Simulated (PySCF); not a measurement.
C4H12Al2F2, singlet, at a GFN2-xTB geometry (such geometries of metal compounds can be far from the true shape). Base run: R2SCAN/STO-3G (PySCF).

The PySCF input:
```python
from pyscf import gto, scf, dft

mol = gto.M(
    atom='''
Al    1.43967020   -0.01362501    0.01949163
Al   -1.43920895    0.01310938   -0.01903581
F     0.01185166    1.16685794    0.00427857
C     2.18634289   -0.02659944    1.85547841
H     1.90740165   -0.91763179    2.42783060
H     1.87060456    0.83335597    2.45563752
H     3.27852063   -0.00364946    1.83399262
C     2.15181892   -0.01433192   -1.83067662
H     2.83795678   -0.84446631   -2.01856663
H     2.71063360    0.89545855   -2.06741760
H     1.35376688   -0.09271528   -2.57861186
F    -0.01174692   -1.16724441    0.00113466
C    -2.15999064    0.02046430    1.82763452
H    -2.81557277   -0.83147543    2.02728951
H    -2.75395315    0.91251426    2.04490408
H    -1.36377841   -0.01508398    2.58074139
C    -2.17870622    0.02134050   -1.85800141
H    -1.96334345   -0.89847893   -2.41182548
H    -1.79947209    0.84437633   -2.47308341
H    -3.26649274    0.12273712   -1.84214460
''',
    basis='sto-3g',
    verbose=4,
)

mf = dft.RKS(mol)
mf.xc = 'r2scan'
mf.kernel()
```

Each row names what was changed in the base input (with any setting that the change needs).

```csv
change,ΔE vs base (µEh),grid points,electrons on the grid
base,0.0,241056,79.99999
grids.radi_method = gauss_chebyshev,-246,234840,79.99999
grids.level = 7,-290,1298040,80.00000
grids.level = 4,-403,417984,80.00001
grids.level = 5,-217,628248,79.99999
"grids.atom_grid = (30, 110)",9002,49224,80.00396
grids.becke_scheme = stratmann,-2.0,241056,80.00001
grids.level = 1,1004,73688,80.00057
grids.level = 2,190,156288,79.99992
"grids.atom_grid = (50, 194)",829,132056,80.00048
small_rho_cutoff = 0,0.0,241056,79.99999
```
